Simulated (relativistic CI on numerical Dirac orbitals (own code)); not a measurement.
**Ac60+: computed level list**

These numbers are calculated, not measured: Dirac-Coulomb-Breit CI, KLI orbitals optimised for each configuration, model QED, unscaled Slater integrals (own radial code, finite nucleus).

Configurations in the expansion (outside the closed core [Ar]): 3d¹⁰4s, 3d¹⁰4p, 3d¹⁰4d, 3d¹⁰4f, 3d¹⁰5s, 3d¹⁰5p, 3d¹⁰5d, 3d¹⁰5f, 3d¹⁰5g, 3d⁹4p², 3d¹⁰6s, 3d⁹4s², 3d⁸4s4p², 3d¹⁰6p, 3d⁹4p4d, 3d¹⁰6d, 3d¹⁰6f, 3d⁹4p4f, 3d⁹4s4p, 3d⁸4s4d², 3d⁹4d², 3d¹⁰7s, 3d⁹4d4f, 3d⁸4s4f², 3d⁹4s4d, 3d⁹4f², 3d¹⁰8s, 3d⁹4s4f, 3d⁸4s²4p, 3d⁹4s5s, 3d⁸4s²4d, 3d⁹4s5p, 3d⁸4s²4f, 3d⁹4s5d, 3d⁸4s4p4d, 3d⁹4s5f. Levels of other configurations are missing.

The lowest level is 3d¹⁰4s ²S1/2, with 100 % of that term; Hund's rules for 3d¹⁰4s give ²S with J = 1/2, in agreement.

```tsv
No.	Configuration	Term	J	E (eV)	%	Next component (%)	Lifetime (s)
1	3d¹⁰4s	²S	1/2	0.00	100		
2	3d¹⁰4p	²P°	1/2	139.57	100		1.24e-11
3	3d¹⁰4p	²P°	3/2	409.80	100		4.58e-13
4	3d¹⁰4d	²D	3/2	611.41	100		3.16e-13
5	3d¹⁰4d	²D	5/2	667.50	100		1.51e-12
6	3d¹⁰4f	²F°	5/2	879.69	100		1.84e-12
7	3d¹⁰4f	²F°	7/2	896.07	100		2.86e-12
8	3d¹⁰5s	²S	1/2	1661.10	100		3.35e-14
9	3d¹⁰5p	²P°	1/2	1728.56	100		3.71e-14
10	3d¹⁰5p	²P°	3/2	1857.00	100		7.44e-14
11	3d¹⁰5d	²D	3/2	1954.15	100		5.96e-14
12	3d¹⁰5d	²D	5/2	1981.63	100		4.77e-14
13	3d¹⁰5f	²F°	5/2	2076.56	100		2.74e-14
14	3d¹⁰5f	²F°	7/2	2085.75	100		2.72e-14
15	3d¹⁰5g	²G	7/2	2137.10	100		1.54e-14
16	3d¹⁰5g	²G	9/2	2141.12	100		1.55e-14
17	3d⁹4s²	²D	5/2	2476.91	99		4.24e-11
18	3d¹⁰6s	²S	1/2	2494.87	100		3.75e-14
19	3d¹⁰6p	²P°	1/2	2532.56	100		4.03e-14
20	3d⁹4s4p	⁴P°	5/2	2596.73	29	29 ⁴D°	1.42e-10
21	3d¹⁰6p	²P°	3/2	2603.70	100		7.45e-14
22	3d⁹4s4p	²F°	7/2	2606.86	40	36 ⁴F°	3.04e-11
23	3d⁹4s4p	²F°	5/2	2607.46	39	25 ²D°	2.03e-11
24	3d⁹4s4p	²P°	3/2	2608.86	37	31 ²D°	1.37e-11
25	3d⁹4s²	²D	3/2	2637.81	99		1.19e-11
26	3d¹⁰6d	²D	3/2	2657.83	100		5.85e-14
27	3d¹⁰6d	²D	5/2	2673.38	100		4.90e-14
28	3d¹⁰6f	²F°	5/2	2725.03	100		3.19e-14
29	3d¹⁰6f	²F°	7/2	2730.50	100		3.21e-14
30	3d⁹4p²	²D	5/2	2752.12	36	19 ⁴D	5.15e-12
31	3d⁹4s4p	⁴F°	3/2	2757.99	65	16 ²D°	3.07e-13
32	3d⁹4s4p	²F°	5/2	2767.99	39	36 ⁴F°	1.69e-11
33	3d⁹4s4p	²P°	3/2	2770.37	29	25 ²D°	5.48e-14
34	3d⁹4s4p	⁴D°	1/2	2771.74	54	39 ²P°	4.85e-14
35	3d⁹4s4p	⁴F°	9/2	2866.62	100		1.02e-08
36	3d⁹4s4p	²D°	5/2	2872.07	42	31 ⁴P°	1.66e-11
37	3d⁹4s4p	²D°	3/2	2872.37	36	34 ²P°	8.27e-14
38	3d⁹4s4p	⁴D°	7/2	2873.18	58	31 ²F°	4.57e-11
39	3d⁹4s4p	²P°	1/2	2873.72	81	11 ⁴P°	3.53e-14
40	3d⁹4s4p	²F°	7/2	2891.89	74	13 ⁴F°	3.19e-13
41	3d⁹4s4p	²P°	3/2	2893.23	69	19 ²D°	5.11e-14
42	3d⁹4s4p	²D°	5/2	2895.85	67	19 ²F°	3.14e-13
43	3d⁹4p²	²D	3/2	2914.62	41	33 ⁴F	6.20e-14
44	3d¹⁰7s	²S	1/2	2973.33	100		5.44e-14
45	3d⁹4p²	⁴D	7/2	3013.52	50	35 ⁴F	4.36e-13
46	3d⁹4p²	²G	9/2	3015.58	63	32 ⁴F	7.45e-13
47	3d⁹4p²	²P	3/2	3016.82	45	20 ⁴P	3.51e-13
48	3d⁹4p²	²F	5/2	3017.73	41	31 ²D	5.19e-13
49	3d⁹4p²	²P	1/2	3018.85	47	40 ²S	3.75e-14
50	3d⁹4p²	²D	3/2	3019.19	55	27 ²P	3.46e-14
51	3d⁹4p²	⁴P	5/2	3020.48	45	32 ²D	5.20e-13
52	3d⁹4p²	²F	7/2	3021.85	68	18 ⁴F	6.54e-13
53	3d⁹4s4p	⁴P°	1/2	3026.19	82	13 ⁴D°	9.91e-13
54	3d⁹4s4p	⁴D°	3/2	3030.90	42	38 ⁴P°	3.78e-13
55	3d⁹4s4p	²F°	7/2	3031.10	54	39 ⁴F°	4.00e-11
56	3d⁹4s4p	⁴D°	5/2	3033.51	40	24 ⁴F°	2.76e-11
57	3d⁹4s4p	²P°	1/2	3051.71	74	25 ⁴D°	1.59e-13
58	3d⁹4s4p	²F°	5/2	3053.46	69	16 ²D°	3.19e-13
59	3d⁹4s4p	²D°	3/2	3056.08	65	14 ²P°	2.75e-13
60	3d⁹4s4d	⁴P	3/2	3071.57	45	35 ⁴S	2.90e-13
61	3d⁹4s4d	²G	7/2	3076.66	49	34 ⁴G	2.99e-13
62	3d⁹4s4d	⁴D	5/2	3078.56	41	23 ⁴F	2.88e-13
63	3d⁹4s4d	²P	1/2	3080.92	33	28 ²S	1.86e-13
64	3d⁹4s4d	⁴G	9/2	3081.02	45	41 ²G	2.42e-13
65	3d⁹4s4d	²D	3/2	3084.74	38	22 ²P	2.20e-13
66	3d⁹4s4d	⁴F	7/2	3085.81	33	25 ²F	2.41e-13
67	3d⁹4s4d	²F	5/2	3086.69	45	18 ²D	2.44e-13
68	3d⁹4s4d	⁴G	11/2	3128.73	100		1.47e-12
69	3d⁹4s4d	²P	3/2	3131.20	53	21 ⁴S	1.09e-12
70	3d⁹4s4d	²P	1/2	3134.44	53	31 ²S	6.63e-13
```

Energies count from the lowest computed level; ° marks odd parity; lifetimes are radiative, by E1, M1, E2, M2 decay to levels of this space only.

The mean weight of the leading LS term, summed over parents, in these 70 levels is 70 %, and that of the leading jj configuration (from the same eigenvectors) 99 %, so jj coupling describes them better and the LS labels are nominal.

At this charge energies of transitions that change n are usually good to better than 1 %, and those within a shell (Δn = 0) to a few per cent.

LS names give the leading component of a level, which can be under half, so a name can repeat, a term be missing and a line seem to break the LS rules.

Run time: the run behind this took 5.4 s of wall time on one thread (processor not recorded).
